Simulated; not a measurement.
Reactions of C2H6Cl2Ti (`[CH3][Ti]([CH3])([Cl])[Cl]`).

Computed with an electronic-structure code on PBE0-D4/def2-TZVP structures; ΔE is electronic, products minus reactants. CCSD(T)/CBS adds triple-zeta CCSD(T) − MP2 to the extrapolated MP2 energy (def2 sets, frozen cores). This one scheme is used for every species. For Ge, Ti outer-core shells are correlated without core-valence functions, which leaves a few kJ/mol of doubt a bond. Scalar relativity is left out up to krypton. Each species was taken in one conformer, which may not be the lowest.

```
                                                                                                           reaction  MP2/CBS(def2) (kJ/mol)  CCSD(T)/CBS(def2) (kJ/mol)
                                             `[CH3][Ti]([CH3])([Cl])[Cl]` + HCl → `[CH3][Ti]([Cl])([Cl])[Cl]` + CH₄                    -199                        -191
                          `[CH3][Ti]([CH3])([Cl])[Cl]` + `O=C/C=C\O` → `[CH3][Ti-]1([Cl])([Cl])[O]C=CC=[O+]1` + CH₄                    -206                        -213
`[CH3][Ti]([CH3])([Cl])[Cl]` + `[CH3][Ge]([OH])([F])[F]` → `[CH3][Ti]([OH])([Cl])[Cl]` + `[CH3][Ge]([CH3])([F])[F]`                    -115                        -117
                                             `[CH3][Ti]([CH3])([Cl])[Cl]` + H₂O → `[CH3][Ti]([OH])([Cl])[Cl]` + CH₄                    -165                        -166
```

Largest T1 diagnostic: 0.023, for `[CH3][Ti-]1([Cl])([Cl])[O]C=CC=[O+]1`.

Wall times of runs on species here (2 to 15 atoms): PBE0-D4/def2-TZVP relaxation (10 runs), 0.65 to 58 s each on 2 to 5 threads, plus one NVIDIA H100 GPU for one of the runs; PBE0-D4/def2-TZVP vibrational analysis (10 runs), 0.8 s to 4.3 min each on 2 to 5 threads, plus one NVIDIA H100 GPU for one of the runs. They ran on various AMD EPYC and Intel Xeon processors (where recorded). Some hosts and some GPUs were shared with other jobs. The program was a development build.
